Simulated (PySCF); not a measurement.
# Removing an electron from p-anisaldehyde

Compound: p-anisaldehyde, C₈H₈O₂.
Atom-mapped SMILES: `[CH3:1][O:2][c:3]1[cH:4][cH:5][c:6]([CH:7]=[O:8])[cH:9][cH:10]1` (hydrogens: H11, H12, H13 on C1; H14 on C4; H15 on C5; H16 on C7; H17 on C9; H18 on C10)

Structure used (PBE0-D3(BJ)/def2-SVP), in Å, numbered top down from 1:
```xyz
18
C8H8O2 angstrom
C     -2.745    0.174   -0.120
O     -1.753   -0.788   -0.359
C     -0.467   -0.468   -0.154
C     -0.032    0.795    0.281
C      1.325    1.026    0.465
C      2.264    0.018    0.222
C      3.698    0.280    0.425
O      4.162    1.328    0.803
C      1.818   -1.239   -0.212
C      0.469   -1.485   -0.400
H     -3.706   -0.305   -0.345
H     -2.748    0.505    0.933
H     -2.625    1.057   -0.772
H     -0.746    1.596    0.476
H      1.690    1.999    0.803
H      4.363   -0.594    0.198
H      2.548   -2.031   -0.403
H      0.101   -2.456   -0.737
```

Level: B3LYP/def2-SVPD (PySCF). Frontier orbitals with their largest atomic shares (Löwdin; up to four atoms above 4 %):

| orbital | ε (eV) | main atoms |
| --- | --- | --- |
| HOMO−3 | -9.29 | O2 25 %, O8 12 %, C6 11 %, C5 10 % |
| HOMO−2 | -7.62 | C4 23 %, C9 21 %, C5 18 %, C10 18 % |
| HOMO−1 | -7.14 | O8 63 %, C7 16 %, H16 9 %, C6 8 % |
| HOMO | -6.75 | ? |
| LUMO | -1.85 | C7 22 %, O8 20 %, C5 12 %, C3 11 % |
| LUMO+1 | -0.87 | C9 23 %, C4 18 %, C10 18 %, C5 14 % |
| LUMO+2 | 0.21 | C1 28 %, H13 12 %, H12 12 %, H11 10 % |

**Question.** What vertical ionisation energy does ΔSCF give, and how far is −ε(HOMO) from it?

**Answer.** ΔSCF: 8.63 eV (833 kJ/mol; threshold wavelength 144 nm); ⟨S²⟩ of the doublet left behind is 0.769, against 0.75 for a pure doublet. −ε(HOMO) is 6.75 eV, 1.88 eV below it. For the exact functional −ε(HOMO) would equal the first vertical ionisation energy; B3LYP (global hybrid, 20 % exact exchange) falls short of its own ΔSCF value by 22 %. Holes in the HOMO−1 and HOMO−2 were tried too where these lie within 1.2 eV of the HOMO; the lowest converged state counts.

**Question.** On which atoms does the HOMO lie?

**Answer.** O2 (aryl ether oxygen) 19 %, C6 (substituted aromatic carbon) 18 %, C3 (aromatic carbon bearing oxygen) 13 %, C10 (aromatic CH carbon) 12 %, so no atom holds as much as 40 %. The HOMO−1 lies 0.39 eV lower.

**Question.** And the vertical electron affinity, the fundamental gap, Mulliken's electronegativity and the hardness (with the factor ½)?

**Answer.** EA = -0.01 eV by ΔSCF (−ε(LUMO) = 1.85 eV); a negative value means that the added electron isn't bound at this geometry and level, and the number then depends on the basis. IE − EA = 8.64 eV against an orbital gap of 4.90 eV; (IE + EA)/2 = 4.31 eV; (IE − EA)/2 = 4.32 eV.

**Question.** How many of the 10 lowest singlet excitations (vertical TDDFT, same level) lie below the ionisation energy?

**Answer.** All 10; they run from 3.79 to 6.71 eV.

**Question.** What total energies stand behind the ΔSCF value?

**Answer.** E(N) = -459.79314 Eh and E(N − 1) = -459.47584 Eh at the same geometry, 0.31730 Eh apart. With one more electron, E(N + 1) = -459.79292 Eh.

One conformer (not necessarily the lowest) at the PBE0-D3(BJ)/def2-SVP geometry, without solvent, vibrations or thermal averaging.

Time and hardware: the TDDFT B3LYP/def2-SVPD run behind this (18 atoms in its input) took 14 min of wall time on one thread (processor not recorded).
